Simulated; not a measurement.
Values are calculated unless marked as measured or tabulated.
Neutral dubnium inside a hard spherical wall (all orbitals vanish at R), configuration held at [Rn] 5f14 6d3 7s2 and not refilled when levels cross. Code: a radial shooting solver on a logarithmic mesh with Libxc functionals. Model: scalar-relativistic Kohn-Sham, LDA (Slater exchange, VWN5 correlation), spin-polarised, spherical densities, point nucleus; open shells are filled with parallel spins first (spin-orbit coupling, left out, can overturn this in heavy ions). Eigenvalues in eV for spin up, with the zero of energy where the potential of the charges vanishes at infinity; a dash marks a level that is unbound or too diffuse for the functional's potential to be trusted. A positive occupied level is held by the wall or, in an anion where self-interaction has pushed it up, behind a barrier. The pressure on the wall is -dE/dV.

R (bohr),E (hartree),kinetic (hartree),e(6p),e(5f),e(7s),e(6d),"e(7p, empty)","e(7d, empty)",pressure (GPa)
free,-39500.7171,50181.860,-37.343,-23.415,-7.047,-3.577,-1.453,-,0
20,-39500.7171,50181.860,-37.343,-23.415,-7.047,-3.577,-1.452,0.831,< 0.0001
15,-39500.7171,50181.860,-37.343,-23.415,-7.046,-3.576,-1.448,1.302,< 0.0001
12,-39500.7171,50181.861,-37.337,-23.409,-7.042,-3.571,-1.416,1.963,0.000877
10,-39500.7167,50181.865,-37.300,-23.371,-7.016,-3.539,-1.301,2.921,0.0132
8,-39500.7120,50181.906,-37.063,-23.125,-6.837,-3.333,-0.800,5.130,0.223
6,-39500.6608,50182.245,-35.735,-21.732,-5.684,-2.135,1.617,11.627,4.43
4,-39500.0201,50185.262,-29.611,-15.009,2.768,4.573,16.464,38.692,138
3.5,-39499.3051,50188.364,-25.834,-10.709,10.292,9.550,28.631,57.232,399
2.5,-39492.9896,50214.991,-5.397,11.391,61.428,38.832,101.36,153.31,5730

Run times: 10 timed runs behind this took 0.53 to 0.66 s of wall time each (median 0.58 s), on one thread (processor not recorded).
